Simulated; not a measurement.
All-electron atom: Sg13+ in [Rn] 5f7. Method: non-relativistic Kohn-Sham, LDA (Slater exchange, Perdew-Wang correlation), spin-unpolarised, spherical densities, point nucleus; relativity is left out, which matters for an element this heavy; computed with a radial shooting solver on a logarithmic mesh with Libxc functionals.

Unscreened Slater integrals over Kohn-Sham orbitals (hartree).

integral      value
F0(6p,6p)   0.74789
F2(6p,6p)   0.41385
F0(6p,6s)   0.76569
G1(6p,6s)   0.53649
F0(6p,5f)   0.87733
F2(6p,5f)   0.34643
G2(6p,5f)   0.12788
G4(6p,5f)   0.11176
F0(6p,5d)   0.89746
F2(6p,5d)   0.31872
G1(6p,5d)  0.080675
G3(6p,5d)  0.083673
F0(6s,6s)   0.78544
F0(6s,5f)   0.91127
G3(6s,5f)   0.14001
F0(6s,5d)   0.93366
G2(6s,5d)  0.098389
F0(5f,5f)    1.2411
F2(5f,5f)   0.64268
F4(5f,5f)   0.43319
F6(5f,5f)   0.32398
F0(5f,5d)    1.3099
F2(5f,5d)   0.67843
F4(5f,5d)   0.45888
G1(5f,5d)   0.84312
G3(5f,5d)   0.53638
G5(5f,5d)   0.38904
F0(5d,5d)    1.3938
F2(5d,5d)   0.73957
F4(5d,5d)   0.50879

Derived for the open shells (J is the average intra-shell exchange parameter used in DFT+U). 5f: F4/F2 = 0.674, F6/F2 = 0.504, J = (286 F2 + 195 F4 + 250 F6)/6435 = 0.05428 hartree.

Cost: the calculation behind this needed 0.13 s of wall time on one thread (processor not recorded).
